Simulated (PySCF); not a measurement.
Spinor energies of Md⁹⁶⁺ (mendelevium, charge +96)

Start: [He] 2s2 2p1; 2p3/2 filled at m_j = +3/2. Calculated with PySCF 2.14 in an even-tempered Gaussian basis (16 s from 110 bohr⁻², ratio 2.4; 14 p from 140 bohr⁻², ratio 2.4; 5 d from 440 bohr⁻², ratio 2.6; 4 f from 660 bohr⁻², ratio 2.6): generalised Hartree-Fock with the X2C-1e Hamiltonian and a Gaussian nucleus; one run each with spin-orbit coupling (SO) screened by Boettger's factors, then bare. This is a chosen level, not necessarily the ground level.

| spinor shell | electrons | ε, screened SO (eV) | ε, bare SO (eV) | weight of nominal j (bare SO) | rms radius, bare SO (bohr) |
| --- | --- | --- | --- | --- | --- |
| 1s1/2 | 2 | -160439.3 | -160440.1 | 1.000 | 0.0131 |
| 2s1/2 | 2 | -40613.2 | -40613.5 | 1.000 | 0.0517 |
| 2p3/2 | 1 | -33626.8 | -33598.2 | 1.000 | 0.0524 |

| quantity | screened SO | bare SO |
| --- | --- | --- |
| E (hartree) | -16320.15381 | -16319.10305 |
| M_J | 3/2 | 3/2 |
| ⟨J²⟩ | 3.750 | 3.750 |
| ⟨L²⟩ | 2.000 | 2.000 |
| ⟨S²⟩ | 0.750 | 0.750 |

Each row is a mean over spinors that exchange with the open shell spreads, by up to 100.07 eV (2s1/2).

Breit and QED terms are absent; they matter most for the inner s and p1/2 levels.

Densities and radii are taken from the X2C orbitals without a picture-change correction, which distorts them close to the nucleus.
